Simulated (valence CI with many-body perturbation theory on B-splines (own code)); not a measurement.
# No80+: fill in the table

Level of theory: relativistic CI+MBPT: four valence electrons over a frozen Dirac-Fock core [Ar], a basis of 7 s, 7 p, 8 d, 6 f, 4 g, 1 h functions for each j, with the one-electron correlation potential Σ1, the two-electron term Σ2, the three-electron term Σ3, Breit, model QED; selected CI, second order for the rest, scaled by the run's own slope (own B-spline code, finite nucleus).

The last digits are not significant, and no measured levels were compared; by estimate large intervals hold to a few tenths of a per cent, small ones and those within an open d or f shell to about a per cent. Excitations out of the core, of the other parity, are not computed and may begin above about 374 eV (a cautious bound); beyond it only levels of the ground parity were kept, without lifetimes. Only levels of the ground parity were solved; by the run's estimate the other parity begins above the list, which can be wrong where configurations are misplaced.

```
                    Level  E (× 10³ cm⁻¹)
            (3d3/2^4) J=0            0.00
      (3d3/2^3 3d5/2) J=1          2537.2
      (3d3/2^3 3d5/2) J=4          2657.4
      (3d3/2^3 3d5/2) J=2               ?
      (3d3/2^3 3d5/2) J=3          2763.5
(3d3/2^2 3d5/2^2) J=2 [a]          5165.1
    (3d3/2^2 3d5/2^2) J=0               ?
(3d3/2^2 3d5/2^2) J=4 [a]          5196.4
(3d3/2^2 3d5/2^2) J=3 [a]          5232.5
    (3d3/2^2 3d5/2^2) J=5               ?
    (3d3/2^2 3d5/2^2) J=6               ?
    (3d3/2^2 3d5/2^2) J=1               ?
(3d3/2^2 3d5/2^2) J=3 [b]          5356.8
(3d3/2^2 3d5/2^2) J=4 [b]          5363.9
(3d3/2^2 3d5/2^2) J=2 [b]               ?
(3d3/2^2 3d5/2^2) J=2 [c]          5563.3
(3d3/2^2 3d5/2^2) J=4 [c]          5621.8
(3d3/2^2 3d5/2^2) J=2 [d]          5807.3
```

Levels are named by their leading jj configuration (3d3/2^4 stands for four electrons in 3d with j = 3/2), which in mixed levels can hold well under half, so a name can repeat and another be missing. Letters in brackets count levels of one name in rising energy.

The levels stand in rising order. What does the calculation give for the missing energies?

(3d3/2^3 3d5/2) J=2 2729.9; (3d3/2^2 3d5/2^2) J=0 5181.2; (3d3/2^2 3d5/2^2) J=5 5246.5; (3d3/2^2 3d5/2^2) J=6 5266.5; (3d3/2^2 3d5/2^2) J=1 5351.8; (3d3/2^2 3d5/2^2) J=2 [b] 5400.4.

Run time: the calculation behind this needed 20 s (wall time) on one thread of Intel Xeon at 2.3 GHz. The host was shared with other jobs.
